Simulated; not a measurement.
A set of 12 reactions (ligand exchange), with CCSD(T)/CBS values in kJ/mol:

| reaction | ΔE |
| --- | --- |
| `C=NBCCl` + H–F → `C=NBF` + `CCl` | -106.3 |
| `O[Si](F)(F)CCl` + `O[SiH](O)O` → `O[SiH](O)O[Si](O)(F)F` + `CCl` | -142.0 |
| `[F][Al]([F])[Cl]` + NH₃ → `[NH2][Al]([F])[Cl]` + H–F | 79.6 |
| `C#[C][Al]([CH3])[NH]C` + HCl → `C[NH][Al]([CH3])[Cl]` + `C#C` | -104.7 |
| `[CH3][In]([F])[F]` + CH₃SH → `C[S][In]([F])[F]` + CH₄ | -85.2 |
| `[CH3][In]([F])[F]` + H₂Se → `[CH3][In]([F])[SeH]` + H–F | -56.7 |
| `B[Si](O)(F)F` + `CN[SiH2][SiH3]` → `BN(C)[SiH2][SiH3]` + `O[SiH](F)F` | -183.2 |
| `[SiH3][GeH2][B](Cl)Cl` + HCl → `[SiH3][GeH2][Cl]` + `ClBCl` | -67.0 |
| `NC([SiH3])[AsH2]` + `O[SiH3]` → `[SiH3]O[AsH2]` + `NC[SiH3]` | 5.7 |
| `N[SiH](F)[O][SnH3]` + CH₃SH → `C[S][SnH3]` + `N[SiH](O)F` | -15.8 |
| `OB(S)Cl` + HBr → `SB(Cl)Br` + H₂O | 49.5 |
| `BOB[SiH2][AlH2]` + `OB1CC1` → `[AlH2][O]B1CC1` + `BOB[SiH3]` | -128.7 |

Gas-phase electronic energies from the program, PBE0-D4/def2-TZVP geometries. CCSD(T)/CBS is the MP2 limit (def2-TZVPP, def2-QZVPP) plus CCSD(T) − MP2 in def2-TZVPP, frozen cores. This one scheme is used for every species. DFT in def2-TZVPP. B3LYP here is the variant with VWN-RPA as its local correlation; programs differ in this. def2 core potentials past Kr. For As, Br, Ge, In, Se, Sn outer-core shells are correlated without core-valence functions, which leaves a few kJ/mol of doubt a bond. Scalar relativity is left out up to krypton. Each species was taken in one conformer, which may not be the lowest.

Give the mean, mean absolute and largest difference (level minus CCSD(T)/CBS, kJ/mol) for: PBE-D4, PBE0-D4, B3LYP-D4, ωB97X-V, B2PLYP, PBE, r2SCAN, PBE0, HF/def2-TZVPP, SCS-MP2/def2-TZVPP, CCSD/def2-TZVPP, MP2/def2-QZVPP, HF/CBS(def2), CCSD/CBS(def2). (Estimate.)

The calculation gave: 
```
             level  mean  mean absolute  largest
            PBE-D4   5.5            7.9     39.7
           PBE0-D4   2.1            5.3     26.5
          B3LYP-D4  -0.3            5.3    -10.9
           ωB97X-V   1.0            6.4     14.0
            B2PLYP  -1.4            5.8    -14.1
               PBE   5.4            8.7     38.8
            r2SCAN   1.0            5.9     14.9
              PBE0   2.0            6.7     25.5
     HF/def2-TZVPP  -8.6           19.6    -38.7
SCS-MP2/def2-TZVPP  -2.5            5.6    -15.5
   CCSD/def2-TZVPP  -0.2            4.6     10.2
    MP2/def2-QZVPP  -2.9            3.7    -10.5
      HF/CBS(def2)  -8.7           21.1    -40.5
    CCSD/CBS(def2)  -0.8            2.8     -5.2
```

The largest T1 diagnostic in the set is 0.017, for `BOB[SiH2][AlH2]` (customary mark 0.02).

CCSD(T)/CBS is a level of theory with its own doubt, and the functionals carry their triple-zeta basis error, so these figures describe this set and don't rank the functionals.

Wall times of runs on species here (2 to 15 atoms): PBE-D4/def2-TZVPP single point (42 runs), 0.2 to 5.5 s each on 2 to 4 threads, plus one NVIDIA H100 GPU for 2 of the runs; B3LYP-D4/def2-TZVPP single point (42 runs), 0.25 to 11 s each on 2 to 4 threads, plus one NVIDIA H100 GPU for 2 of the runs; wB97X-V/def2-TZVPP single point (42 runs), 0.4 to 19 s each on 2 to 4 threads, plus one NVIDIA H100 GPU for 2 of the runs; MP2/def2-QZVPP single point (29 runs), 3.6 to 40 s each on 2 to 4 threads, plus one NVIDIA H100 GPU for 3 of the runs; PBE0-D4/def2-TZVP relaxation (42 runs), 0.65 s to 2.9 min each on 2 to 4 threads, plus one NVIDIA H100 GPU for 3 of the runs; PBE0-D4/def2-TZVP vibrational analysis (35 runs), 0.8 s to 4.5 min each on 2 to 4 threads. They ran on various AMD EPYC, Arm Neoverse and Intel Xeon processors (where recorded). Some hosts and some GPUs were shared, and the program was a development build.
